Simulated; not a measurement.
The gradient vanishes at this geometry of CH8Si3 (point group C1).

```xyz
12

Si    -1.2037    -0.9777    -0.3021
Si     0.8083    -1.2328     0.4451
Si     2.3235     0.5324     0.3234
C     -2.1349     0.6525    -0.3296
H     -2.1107    -2.1482    -0.3789
H      1.3620    -2.6017     0.3045
H      3.1697     0.5824     1.5420
H      1.5547     1.7985     0.2347
H      3.2263     0.4365    -0.8511
H     -1.4538     1.4939    -0.1991
H     -2.8861     0.6866     0.4626
H     -2.6521     0.7752    -1.2843
```
Charge 0, spin multiplicity 1.

**Question.** A frequency calculation with B3LYP (VWN5)/def2-TZVP, restricted follows. What does it show?

**Answer.** Minimum. Harmonic wavenumbers (cm⁻¹): 74, 77, 99, 129, 192, 361, 387, 429, 507, 539, 545, 658 (the lowest ones). Another start of this set ends 1.13 kcal/mol lower at this level ([SiH2]=C([SiH3])[SiH3]; C2v).
